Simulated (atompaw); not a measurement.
germanium (Ge) PAW (atompaw): all-electron and pseudo phase curves

germanium, PAW, made with atompaw 4.2.0.5 (PBE, non-relativistic). Core [Ar], reference 3d10 4s1.5 4p2.5. Waves: 4s (bound): rc 1.70 bohr; 4s channel at 1.25 Ry: rc 1.70 bohr; 4p (bound): rc 1.55 bohr; 4p channel at 3.85 Ry: rc 1.70 bohr; 3d (bound): rc 0.95 bohr; 3d channel at -0.4 Ry: rc 0.95 bohr. Local part: troulliermartins scheme with l = 3 at 0 Ry, radius 1.55 bohr. Core correction: smooth core density matched at 0.90 bohr. Augmentation charge: besselshape compensation charge, radius 1.30 bohr; PAW radius 1.70 bohr; waves and projectors: custom polynom2 7 10 vanderbiltortho.

The phase is arctan(r·u′/u) with u = r·R(r), unwrapped; energies in Ry, scanned from -4 to 5 Ry. A pole is an energy at which the radial function vanishes at the test radius. The pseudo phase is shifted by a multiple of π to meet the all-electron one at the reference energy, and phase errors are pseudo minus all-electron; the curves can meet again beyond the range given. Levels narrower than the energy grid can be missing from the lists of poles.

**Question.** For each channel, where are the poles, and over which energies does the pseudopotential scatter like the atom?

**Answer.**

```csv
channel,radius (bohr),reference energy (Ry),"poles, all-electron","poles, pseudo",unbroken range about the reference energy with phases within 0.05 rad,phase error 1 Ry above the reference energy (rad)
s,1.70,-0.87,4.84,4.82,the whole range,-0.000
p,1.70,-0.31,none,none,the whole range,-0.001
d,1.70,-2.28,-2.02,-2.02,the whole range,+0.000
```

A Bessel basis up to 400 Ry misses an occupied level by 1.69 Ry, so cutoffs were not judged. Note: ghost states, extra bound levels that the all-electron valence spectrum of the same l lacks: s at -627.2 eV, p at -366.8 eV (other channels not judged).

Phases in the s channel:

```csv
E (Ry),all-electron,pseudo
-4.00,1.169,1.168
-3.76,1.148,1.147
-3.52,1.123,1.123
-3.28,1.096,1.095
-3.04,1.063,1.063
-2.80,1.025,1.024
-2.56,0.979,0.979
-2.32,0.923,0.923
-2.08,0.855,0.855
-1.84,0.770,0.770
-1.60,0.662,0.662
-1.36,0.525,0.525
-1.12,0.352,0.352
-0.88,0.142,0.142
-0.64,-0.095,-0.095
-0.40,-0.337,-0.337
-0.16,-0.558,-0.558
0.08,-0.744,-0.744
0.32,-0.892,-0.892
0.56,-1.009,-1.009
0.80,-1.101,-1.101
1.04,-1.175,-1.175
1.28,-1.235,-1.235
1.52,-1.284,-1.284
1.76,-1.325,-1.325
2.00,-1.361,-1.361
2.24,-1.391,-1.391
2.48,-1.417,-1.417
2.72,-1.440,-1.440
2.96,-1.461,-1.461
3.20,-1.479,-1.479
3.44,-1.496,-1.496
3.68,-1.511,-1.511
3.92,-1.525,-1.525
4.16,-1.538,-1.538
4.40,-1.550,-1.551
4.64,-1.562,-1.562
4.88,-1.573,-1.573
```

The atompaw run behind this took 1.2 s of wall time on one thread (processor not recorded).
